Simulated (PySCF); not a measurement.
Electron correlation in Hs(95+) (hassium, charge +95)

[Ne] 3s2 3p1, 2P determinant. All numbers are calculated (PySCF 2.14, the non-relativistic Hamiltonian (point nucleus), in an even-tempered Gaussian basis (16 s from 40 bohr⁻², ratio 2.5; 10 p from 52 bohr⁻², ratio 2.5; 4 d from 190 bohr⁻², ratio 2.7; 4 f from 290 bohr⁻², ratio 2.7)). Frozen: 1s2; 11 electrons correlated; the 17 highest virtual orbitals of each spin left out.

| level | correlation energy (mhartree) |
| --- | --- |
| CCSD | -665.10 |
| (T) | -1.62 |
| CCSD(T) | -666.72 |

Diagnostics: T1 = 0.00054, D1 = 0.0023, largest double amplitude 0.084.

A non-relativistic calculation at this Z misses sizeable relativistic shifts. Spin-orbit coupling, absent here, splits the open shell strongly.

Cost of the coupled-cluster step: about 30 core-seconds, for 11 correlated electrons.

At this charge a non-relativistic calculation is a model, useful for the Z dependence of the correlation energy.
